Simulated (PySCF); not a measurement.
Field gradients at the hydrogen positions

Species: C3H8Cl4Si2.
Geometry (GFN2-xTB, Å), atoms numbered from 1 in this order:
```xyz
17
C3H8Cl4Si2 angstrom
Cl     3.5680    1.1359    0.2111
C      3.0469   -0.3840   -0.5686
Si     1.3420   -0.8876    0.1618
Cl     0.7290   -2.4683   -0.9519
Si    -0.0539    0.9682    0.0074
C     -1.8764    0.4309   -0.2836
C     -2.5752    0.1201    1.0079
Cl    -1.6276   -1.0461    1.9665
Cl    -4.2050   -0.5619    0.7333
H      3.0146   -0.1874   -1.6385
H      3.8310   -1.1146   -0.3812
H      1.6232   -1.4056    1.5029
H      0.2626    1.8396   -1.1348
H     -0.0339    1.8016    1.2138
H     -1.9055   -0.4474   -0.9292
H     -2.4393    1.2157   -0.7884
H     -2.7075    1.0028    1.6348
```

Level: PBE0/pcSseg-1 (PySCF, non-relativistic); Q(2H) = 0.00286 b; rigid geometry, the same for H and D, with no vibrational averaging.

Question: Rank these positions by the coupling χzz of a deuteron there, largest first.
A. H17 (methine hydrogen)
B. H10 (methylene hydrogen)
C. H14 (Si–H hydrogen)

Answer: B (207 kHz), A (194 kHz), C (109 kHz).

Give the electric field gradient Vzz (the principal value of largest size), its asymmetry and the 2H coupling at each hydrogen.

```
atom  bonded to  bond length (Å)  Vzz (au)     η  χzz (kHz)
 H10         C2            1.088    0.3085  0.07        207
 H11         C2            1.088    0.3098  0.07        208
 H12        Si3            1.465    0.1595  0.02        107
 H13        Si5            1.471    0.1582  0.01        106
 H14        Si5            1.466    0.1621  0.03        109
 H15         C6            1.090    0.3051  0.05        205
 H16         C6            1.090    0.3106  0.05        209
 H17         C7            1.091    0.2893  0.03        194
```

Average by the element that carries the hydrogen.

on C: 205 kHz over 5 positions, mean bond length 1.089 Å; on Si: 107 kHz over 3 positions, mean bond length 1.467 Å.

The structure is a single GFN2-xTB conformer in the gas phase; no vibrational or solvent corrections. GFN2-xTB bond lengths can be off by several hundredths of an ångström, more for odd bonds, and the gradients follow them. With a basis this small, the couplings can be 20 % off.

Cost: the PBE0/pcSseg-1 NMR shielding run behind this (17 atoms in its input) took 1.8 min of wall time on one thread of Arm Neoverse N1, with a peak memory of 1 GiB. The host was shared, so the time is rough.
